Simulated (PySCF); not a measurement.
How methods differ on the excitation energy of Po²⁺

Po²⁺ [Xe] 4f14 5d10 6s2 6p2 (3P) → Po²⁺ [Xe] 4f14 5d10 6s1 6p2 7s1 (5P), as a difference of total energies. All numbers are calculated (PySCF 2.14, scalar relativity through the core potential, in aug-cc-pwCVDZ-PP with ECP60MDF (6s5p4d1f, 48 functions)). Correlated levels: valence: 5s2 5p6 5d10 frozen; valence and next inner shell: nothing frozen outside the core potential. The calculations carry no spin-orbit coupling.

```
                                method  excitation energy (eV)
                                   UHF                  20.926
                                   LDA                  23.277
                               wB97M-V                  22.606
                         MP2 (valence)                  21.509
                     SCS-MP2 (valence)                  21.788
    MP2 (valence and next inner shell)                  22.678
SCS-MP2 (valence and next inner shell)                  22.733
```

Task: How much does correlation contribute at MP2 (valence and next inner shell)?

Result: 22.678 − (20.926) = 1.752 eV, measured against UHF.

Spin-orbit coupling is strong in these open shells (close to jj coupling). The scalar numbers leave it out and a first-order estimate fails, so it can dominate the gap to the real levels.

The promoted electron is Rydberg-like, and one or two diffuse shells describe it only roughly, which tends to raise the upper state.
